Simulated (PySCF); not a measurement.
C5H13N2, charge -1, singlet, geometry from GFN2-xTB (a state made from the parent by changing its charge) (in this run its highest filled SCF level lies above zero, so its values depend strongly on the basis, on diffuse functions most of all). Base run: DF-PBE0/STO-3G (PySCF).

PySCF was given this input:
```python
from pyscf import gto, scf, dft

mol = gto.M(
    atom='''
C     3.25888376    0.08130058   -0.52229184
N     2.06983320   -0.63771778   -0.39973296
C     0.99562116    0.23637008   -0.18119500
C    -0.29314507   -0.57105257   -0.01880496
N    -1.52944975    0.20942429   -0.05357704
C    -1.63585778    1.10804978    1.07131226
C    -2.68261696   -0.65752565   -0.11457957
H     3.28669800    0.83599633   -1.38407153
H     3.53353634    0.72516809    0.38664405
H     4.10097968   -0.60531566   -0.68305519
H     1.13677922    0.90442298    0.74222529
H     0.81921451    0.99224768   -1.02319503
H    -0.32221841   -1.27401665   -0.85369396
H    -0.22702747   -1.16152384    0.91193620
H    -2.53251886    1.72494191    0.96123670
H    -0.76124399    1.75331092    1.08711069
H    -1.69442622    0.57613399    2.03970965
H    -2.78136023   -1.31174396    0.77297929
H    -2.60817107   -1.29185739   -0.99745395
H    -3.59023608   -0.05256336   -0.19384765
''',
    basis='sto-3g',
    charge=-1,
    verbose=4,
)

mf = dft.RKS(mol)
mf.xc = 'pbe0'
mf = mf.density_fit(auxbasis='def2-universal-jkfit')
mf.kernel()
```

Each row names what was changed in the base input (with any setting that the change needs).

```csv
change,basis functions,E (Eh),HOMO (eV),HOMO-LUMO gap (eV),core-seconds (rough)
base,48,-303.49701,7.04,7.08,6
basis = 3-21G,89,-305.70111,2.43,4.33,10
basis = LANL2DZ,89,-307.34086,2.06,4.67,8
basis = 6-31G,89,-307.30212,2.01,4.09,9
basis = pcseg-0,89,-306.58012,1.94,3.52,9
basis = 6-31G*,124,-307.39827,1.97,4.20,10
basis = def2-SV(P),124,-307.15848,1.70,3.40,10
basis = pc-1,163,-307.35953,1.45,3.35,20
basis = pcseg-1,163,-307.35501,1.44,3.28,20
basis = 6-31G**,163,-307.41517,1.96,4.20,20
basis = def2-SVP,163,-307.18786,1.68,3.41,20
basis = 6-311G**,204,-307.49087,1.50,3.16,30
basis = def2-SVPD,244,-307.22339,1.12,2.60,20
```

Totals compare only among sets that treat the same electrons; sets with core potentials leave the core out.
